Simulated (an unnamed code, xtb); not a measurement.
One start, two levels: SiCl(OH)3, start shape: tetrahedral.

```xyz
8

Si     0.1018     0.0771     0.3182
Cl     0.7529     1.4575     1.7711
O     -0.1657     0.9093    -1.1989
H      0.0123     1.8627    -1.1806
O     -1.3926    -0.6661     0.8477
H     -1.9911    -0.9369     0.1339
O      1.3226    -1.1588     0.0988
H      1.3598    -1.5449    -0.7903
```
Charge 0, spin multiplicity 1.

With GFN2-xTB (xtb) the first stationary point (saddle of order 2, 238i, 73i cm⁻¹; Cs, tetrahedral, probably held by the symmetry of the start) lies 18.0 kcal/mol below the start; after following the imaginary mode down by a further 3.34 kcal/mol, the intended bonds are there, in a shape that is tetrahedral; point group C3.

Q: What does PBE0-D3(BJ)/def2-TZVP, restricted as run in the unnamed code give from the same start?

A: The same connectivity: the first stationary point (first-order saddle, 100i cm⁻¹; Cs, tetrahedral, probably held by the symmetry of the start) lies 19.6 kcal/mol below the start; after following the imaginary mode down by a further 1.10 kcal/mol, the intended bonds are there, in a shape that is tetrahedral; point group C3.
Bonds (Å): Si1–Cl2 2.059, Si1–O3 1.620, Si1–O5 1.620, Si1–O7 1.620, O3–H4 0.958, O5–H6 0.958, O7–H8 0.958; angles (°): Cl2–Si1–O3 109.4, Cl2–Si1–O5 109.4, Cl2–Si1–O7 109.4, O3–Si1–O5 109.6, O3–Si1–O7 109.6, O5–Si1–O7 109.6, Si1–O3–H4 118.1, Si1–O5–H6 118.1, Si1–O7–H8 118.1.  Bonds are judged by distance (1.2 times the sum of covalent radii, 1.32 for bridging hydrogen, 1.5 where pieces are held stiffly; atoms across a flat four-ring of two O, N, S or halogen bridges, and doubly bridged s-block atoms, are not joined).
